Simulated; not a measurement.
Reactions of Cl$_{3}$H$_{2}$HfN, SMILES `[NH2][Hf]([Cl])([Cl])[Cl]`.

Computed with an electronic-structure code on PBE0-D4/def2-TZVP structures; ΔE is electronic, products minus reactants. CCSD(T)/CBS adds triple-zeta CCSD(T) − MP2 to the extrapolated MP2 energy (def2 sets, frozen cores). This one scheme is used for every species. DFT in def2-TZVPP. def2 core potentials past Kr. For Br, Hf, I, Se outer-core shells are correlated without core-valence functions, which leaves a few kJ/mol of doubt a bond. Scalar relativity is left out up to krypton. One conformer a species, not always the lowest. Close contacts that the SMILES don't draw, and that count in the energies: H···Hf 2.67 Å in `CC[Se][Hf]([Cl])([Cl])[Cl]`.

```
                                                                    reaction  HF/CBS(def2) (eV)  LDA (SPW92) (eV)
        `[NH2][Hf]([Cl])([Cl])[Cl]` + H–F → `[NH2][Hf]([F])([Cl])[Cl]` + HCl              -0.22             -0.23
         `[NH2][Hf]([Cl])([Cl])[Cl]` + H–F → `[F][Hf]([Cl])([Cl])[Cl]` + NH₃              -1.18             -1.06
        `[NH2][Hf]([Cl])([Cl])[Cl]` + HBr → `[Cl][Hf]([Cl])([Cl])[Br]` + NH₃              -0.92             -0.82
      `[NH2][Hf]([Cl])([Cl])[Cl]` + H₂Se → `[Cl][Hf]([Cl])([Cl])[SeH]` + NH₃              -0.17             -0.24
      `[NH2][Hf]([Cl])([Cl])[Cl]` + NH₃ → `[NH2][Hf]([NH2])([Cl])[Cl]` + HCl               1.05              0.90
      `[NH2][Hf]([Cl])([Cl])[Cl]` + CH₃OH → `C[O][Hf]([Cl])([Cl])[Cl]` + NH₃              -0.91             -0.87
`[NH2][Hf]([Cl])([Cl])[Cl]` + `CC[SeH]` → `CC[Se][Hf]([Cl])([Cl])[Cl]` + NH₃              -0.01             -0.31
          `[NH2][Hf]([Cl])([Cl])[Cl]` + HI → `[Cl][Hf]([Cl])([Cl])[I]` + NH₃              -0.75             -0.71
```

Problem. Give the CCSD(T)/CBS values in the same order. (Estimate.)

Solution. The calculation gave: -0.13, -1.03, -0.92, -0.29, 0.96, -0.88, -0.36, -0.81 eV.

Largest T1 diagnostic: 0.014, for `[NH2][Hf]([F])([Cl])[Cl]`.

Wall times of runs on species here (2 to 12 atoms): PBE0-D4/def2-TZVPP single point (17 runs), 0.15 to 13 s each on 2 to 4 threads, plus one NVIDIA H100 GPU for one of the runs; PBE0-D4/def2-TZVP vibrational analysis (16 runs), 1.2 s to 3.7 min each on 2 to 4 threads, plus one NVIDIA H100 GPU for one of the runs. They ran on various AMD EPYC, Arm Neoverse and Intel Xeon processors (where recorded). Some hosts and some GPUs were shared, so the times are rough. The program was a development build.
